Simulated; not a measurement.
Reactions of ClH₆O₂ScSi₂, SMILES `[SiH3][O][Sc]([Cl])[O][SiH3]`.

Isolated molecules relaxed with PBE0-D4/def2-TZVP; ΔE leaves out vibrations. CBS: MP2 limit from def2 TZ/QZ plus the TZ coupled-cluster correction, frozen cores. This one scheme is used for every species. Functionals use def2-TZVPP. For Sc outer-core shells are correlated without core-valence functions, which leaves a few kJ/mol of doubt a bond. Scalar relativity is left out up to krypton. Each species was taken in one conformer, which may not be the lowest.

| reaction | HF/CBS(def2) (kJ/mol) | LDA (SPW92) (kJ/mol) | ωB97M-V (kJ/mol) | PBE0-D4 (kJ/mol) | CCSD(T)/CBS(def2) (kJ/mol) |
| --- | --- | --- | --- | --- | --- |
| `[SiH3][O][Sc]([Cl])[O][SiH3]` + CH₄ → `[CH3][Sc]([Cl])[O][SiH3]` + `O[SiH3]` | 236 | 220 | 222 | 221 | 226 |
| `[SiH3][O][Sc]([Cl])[O][SiH3]` + NH₃ → `[NH2][Sc]([O][SiH3])[O][SiH3]` + HCl | 135 | 109 | 117 | 119 | 117 |
| `[SiH3][O][Sc]([Cl])[O][SiH3]` + CH₃OH → `C[O][Sc]([Cl])[O][SiH3]` + `O[SiH3]` | 23 | 5 | 14 | 14 | 17 |
| `[SiH3][O][Sc]([Cl])[O][SiH3]` + HCl → `[SiH3][O][Sc]([Cl])[Cl]` + `O[SiH3]` | -22 | -16 | -17 | -20 | -12 |
| `[SiH3][O][Sc]([Cl])[O][SiH3]` + H–F → `[F][Sc]([O][SiH3])[O][SiH3]` + HCl | 1 | -12 | -8 | -3 | 1 |
| `[SiH3][O][Sc]([Cl])[O][SiH3]` + H–F → `[F][Sc]([Cl])[O][SiH3]` + `O[SiH3]` | -26 | -32 | -30 | -27 | -14 |

Largest T1 diagnostic: 0.015, for `[F][Sc]([O][SiH3])[O][SiH3]`.

Wall-clock times of runs on species here (2 to 14 atoms): PBE0-D4/def2-TZVPP single point (13 runs), 0.15 to 26 s each on 2 to 4 threads, plus one NVIDIA H100 GPU for 4 of the runs; PBE0-D4/def2-TZVP vibrational analysis (13 runs), 1.2 s to 4.3 min each on 2 to 4 threads, plus one NVIDIA H100 GPU for 6 of the runs. They ran on AMD EPYC 7R13 or Arm Neoverse V1 (where recorded). Some hosts and some GPUs were shared with other jobs. The program was a development build.
